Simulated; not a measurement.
CdMe(CN) (C₂H₃CdN): single points at one geometry.

```yaml
crystal:
  periodic: [false, false, false]
  atoms:
    - {symbol: Cd, position_ang: [0.000586, 0.005388, -0.600221]}
    - {symbol: C, position_ang: [-0.003384, -0.014643, 1.499344]}
    - {symbol: H, position_ang: [0.777895, 0.665765, 1.890544]}
    - {symbol: H, position_ang: [0.197007, -1.038962, 1.869511]}
    - {symbol: H, position_ang: [-0.988986, 0.316407, 1.880653]}
    - {symbol: C, position_ang: [0.005591, 0.026130, -2.682075]}
    - {symbol: N, position_ang: [0.011282, 0.039915, -3.857755]}
basis:
  gaussian: {orbitals: def2-TZVP}
magnetization: {spin_polarized: true, initial_magnetization: 2}
hamiltonian: {xc: pbe0, dispersion: d4}
scf: {omitted_lower_state_checks: [starts]}
output: {orbitals: {seedname: orbitals}}
```

The file start.molden holds the orbitals of an earlier run on this structure, at another level or in another basis.

```sh
$ dft run in.yaml --threads 4 --pin off --events-out ev --progress --plain --max-ram 3916MiB
```

Shortened log:

```
Functional definition: PBE0
1067 factors; their error is unknown
mean field evaluation 1: about -8147.6123 eV, gradient 6.1e1 eV
mean field evaluation 2: about -7901.2159 eV, gradient 1.4e2 eV
mean field evaluation 4: about -8162.4803 eV, gradient 3.2e1 eV
mean field evaluation 8: about -8168.4142 eV, gradient 6.9e-1 eV
mean field evaluation 16: about -8168.4981 eV, gradient 2.7e-3 eV
mean field evaluation 32: about -8168.4981 eV, gradient 1.3e-4 eV
mean field -8168.49811725 eV, -300.1867690021 hartree, gradient 2.3e-6 eV, S^2 2.006799; 0 other end points of the search recorded, 0 dependent functions left out
reference -8168.49814955 eV, -300.1867701892 hartree; 22, 20 occupied and 129, 131 virtual orbitals, 1067 factors
Total energy: -8168.59590046 eV, -300.1903624689 hartree
Checks for a lower state left out: starts
```

It took 24 s on 4 threads of Arm Neoverse V2 on a shared host.

As the first input, with `gaussian: {orbitals: def2-TZVP, initial_orbitals: start.molden}`, `hamiltonian: {xc: r2scan, dispersion: d4}` (abridged; 30 s):

```
Functional definition: r2SCAN
mean field evaluation 16: about -8172.7103 eV, gradient 3.5e-1 eV
mean field evaluation 32: about -8172.7115 eV, gradient 1.4e-5 eV
mean field -8172.71145696 eV, -300.3416063807 hartree, gradient 6.9e-6 eV, S^2 2.010891
Total energy: -8172.73852845 eV, -300.3426012392 hartree
Checks for a lower state left out: starts
```

The first input with `gaussian: {orbitals: def2-TZVP, initial_orbitals: start.molden}`, `hamiltonian: {xc: pbe, dispersion: d4}` (abridged; 12 s):

```
Functional definition: PBE
mean field evaluation 16: about -8168.9038 eV, gradient 3.7e-2 eV
mean field -8168.90383733 eV, -300.2016789400 hartree, gradient 5.2e-6 eV, S^2 2.004380
Total energy: -8169.01999289 eV, -300.2059475780 hartree
Checks for a lower state left out: starts
```

Geometry: PBE-D4/def2-SVP, that of the neutral singlet.

In the def2 sets Cd takes a core potential; there is no spin–orbit coupling. At PBE0-D4/def2-TZVP a singlet of charge 0 lies 5.64 eV below the triplet at the same geometry.
